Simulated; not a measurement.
Values are calculated unless marked as measured or tabulated.
Lr4+, configuration [Rn] 5f13. Level of theory: scalar-relativistic Kohn-Sham, BLYP, spin-polarised, spherical densities, point nucleus; open shells are filled with parallel spins first (spin-orbit coupling, left out, can overturn this in heavy ions) (a radial shooting solver on a logarithmic mesh with Libxc functionals).

Normalised radial functions P(r) = r R(r), r in bohr:

r	6s down	5f down
0.002086	0.1433	0.0000
0.002782	0.1551	0.0000
0.00371	0.1605	0.0000
0.004988	0.1542	0.0000
0.006653	0.1305	0.0001
0.008874	0.0836	0.0002
0.01184	0.0106	0.0005
0.01591	-0.0861	0.0015
0.02122	-0.1798	0.0041
0.02831	-0.2321	0.0107
0.03806	-0.1877	0.0269
0.05076	-0.0212	0.0621
0.0677	0.2077	0.1318
0.09102	0.3248	0.2550
0.1214	0.1405	0.4196
0.1619	-0.2605	0.5699
0.2177	-0.4372	0.5796
0.2904	-0.0305	0.3176
0.3873	0.5520	-0.2075
0.5207	0.4715	-0.7928
0.6945	-0.3497	-1.1002
0.9262	-1.0489	-1.0389
1.245	-1.0389	-0.7420
1.661	-0.5893	-0.4237
2.215	-0.2012	-0.1889
2.978	-0.0365	-0.0595
3.972	-0.0033	-0.0122

6s down: eigenvalue -113.19 eV, 5 radial nodes at r = 0.0123, 0.0522, 0.135, 0.294, 0.623 bohr, <r> = 1.16 bohr, 90 % of the charge inside 1.64 bohr. 5f down: eigenvalue -54.546 eV, 1 radial node at r = 0.350 bohr, <r> = 0.954 bohr, 90 % of the charge inside 1.49 bohr.

Run time: the run behind this took 0.44 s on one thread (processor not recorded).
